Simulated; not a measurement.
Reaction (cleavage of the Si–Al bond): `C[SiH](S)[AlH][OH]` + H₂Se → `C[SiH](S)[SeH]` + `[OH][AlH2]`

Calculated with an electronic-structure code (gas phase, PBE0-D4/def2-TZVP geometries, no zero-point term in ΔE). CCSD(T)/CBS adds triple-zeta CCSD(T) − MP2 to the extrapolated MP2 energy (def2 sets, frozen cores). This one scheme is used for every species. Functionals use def2-TZVPP. For Se outer-core shells are correlated without core-valence functions, which leaves a few kJ/mol of doubt a bond. Scalar relativity is left out up to krypton. Each species was taken in one conformer, which may not be the lowest. Close contacts that the SMILES don't draw, and that count in the energies: Al···S 2.63 Å in `C[SiH](S)[AlH][OH]`.

```
 level  ΔE (kcal/mol)
PBE-D4          -12.8
  PBE0          -14.3
```

(1) What does CCSD(T)/CBS give? (An estimate is asked.)

Largest T1 diagnostic among the species: 0.012.

Answers

(1) Computed: -17.8 kcal/mol. The listed levels differ from it by 5.0, 3.5 kcal/mol.

From PBE to PBE0 (25 % exact exchange), in def2-TZVPP and without D4, ΔE moves by −1.6 kcal/mol. In def2-TZVPP, CCSD(T) changes the Hartree–Fock value by +5.9 kcal/mol (the triples alone add +0.8 kcal/mol) and MP2 changes it by +3.2 kcal/mol.

CCSD(T)/CBS has its own doubt, a few kJ/mol and more with outer-core shells, so smaller differences from it don't rank the levels.

Wall-clock times of runs on species here (3 to 12 atoms): PBE-D4/def2-TZVPP single point (4 runs), 0.7 to 3.3 s each; CCSD(T)/def2-TZVPP single point (4 runs), 1.4 s to 3.7 min each. They ran on 2 to 4 threads of various AMD EPYC and Arm Neoverse processors (where recorded). Some hosts were shared, so the times are rough. The program was a development build.
